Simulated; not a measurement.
Values are calculated unless marked as measured or tabulated.
Kinetic energies: the exact non-interacting value of the Kohn-Sham orbitals and orbital-free approximations, as 100 (|E| - |E exact|)/|E exact|, negative where the magnitude is too small. Species: Ac+ [Rn] 7s2; B2+ [He] 2s1; Th4+ [Rn]. Level of theory: non-relativistic Kohn-Sham, r2SCAN, spin-polarised, spherical densities, point nucleus; meta-GGA in the generalised Kohn-Sham scheme (a radial shooting solver on a logarithmic mesh with Libxc functionals). Every spin shell is full or empty, so the densities are truly spherical. Functionals are evaluated on that one density, not self-consistently.

\begin{tabular}{lrrr}
functional & Ac+ & B2+ & Th4+ \\ \hline
exact (hartree) & 23721.5 & 23.3769 & 24356.9 \\
Thomas-Fermi & -4.44 & -9.86 & -4.43 \\
TF + vW & +29.73 & +85.27 & +29.62 \\
TF + vW/5 & +2.39 & +9.17 & +2.38 \\
APBEK & +0.07 & +0.45 & +0.07 \\
revAPBEK & +0.20 & +1.29 & +0.20 \\
Perdew 92 & -0.64 & +0.73 & -0.64 \\
Thakkar & -0.79 & +0.72 & -0.79 \\
Pearson & -0.79 & -3.84 & -0.78 \\
PG1 & +11.93 & +49.11 & +11.88 \\
DePristo-Kress & -0.18 & +0.01 & -0.18 \\
\end{tabular}

Timing: 3 timed runs behind this took 0.15 to 0.63 s of wall time each, on one thread (processor not recorded).
